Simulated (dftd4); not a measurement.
dftd4 was given this input:
```
$ dftd4 mol.xyz --func b97d --charge 1 --json dftd4.json --noedisp --property

# file mol.xyz
9

N      1.13272355    -1.07190807    -0.25474547
C      0.11655556    -0.23660274    -0.05111200
N     -1.24763856    -0.93480136    -0.13643960
S      0.10764279     1.34012233     0.26005663
H      1.04219021    -2.05795163    -0.44565705
H      2.06805560    -0.69319618    -0.21595456
H     -1.95790376    -0.20395163     0.03487192
H     -1.35329073    -1.67200907     0.57652211
H     -1.41626422    -1.34826633    -1.06572110
```

What does this run give for the partial charges in atom order, dispersion energy?


```json
{
 "partial_charges_in_atom_order": "N1 -0.56, C2 0.31, N3 -0.66, S4 0.18, H5 0.36, H6 0.36, H7 0.33, H8 0.34, H9 0.34",
 "dispersion_energy": "-14.50 kcal/mol"
}
```
